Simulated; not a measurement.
Neutral gold, configuration [Xe] 4f14 5d10 6s1 (the NIST ground configuration). Method: scalar-relativistic Kohn-Sham, B86b exchange with PBE correlation, spin-polarised, spherical densities, point nucleus; open shells are filled with parallel spins first (spin-orbit coupling, left out, can overturn this in heavy ions); computed with a radial shooting solver on a logarithmic mesh with Libxc functionals.

Normalised radial functions P(r) = r R(r), r in bohr:

```
   r/bohr * 5p up (the largest magnitude, 1.13, reaches the edge; | marks zero)
 0.001596                             *
 0.001858                             *
 0.002163                             *
 0.002518                             *
 0.002932                             *
 0.003413                             *
 0.003973                             |*
 0.004625                             |*
 0.005385                             |*
 0.006268                             |*
 0.007356                             |*
 0.008564                             | *
  0.00997                             | *
  0.01161                             |  *
  0.01351                             |  *
  0.01573                             |   *
  0.01831                             |    *
  0.02132                             |    *
  0.02482                             |     *
  0.02889                             |      *
  0.03363                             |      *
  0.03947                             |      *
  0.04595                             |     *
  0.05349                             |    *
  0.06227                             |  *
   0.0725                             *
   0.0844                          *  |
  0.09825                       *     |
   0.1144                    *        |
   0.1332                   *         |
    0.155                    *        |
   0.1819                        *    |
   0.2118                             *
   0.2465                             |      *
    0.287                             |           *
   0.3341                             |             *
    0.389                             |            *
   0.4528                             |      *
   0.5272                            *|
   0.6137                  *          |
   0.7145         *                   |
   0.8318    *                        |
   0.9761  *                          |
    1.136    *                        |
    1.323         *                   |
     1.54              *              |
    1.793                   *         |
    2.087                       *     |
     2.43                          *  |
    2.829                            *|
    3.293                            *|
    3.834                             *
    4.499                             *
    5.237                             *
    6.097                             *
    7.098                             *
    8.263                             *
    9.619                             *
```

5p up: eigenvalue -59.784 eV, 3 radial nodes at r = 0.0727, 0.210, 0.515 bohr, <r> = 1.07 bohr, 90 % of the charge inside 1.56 bohr.

The run behind this took 0.36 s (wall time) on one thread (processor not recorded).
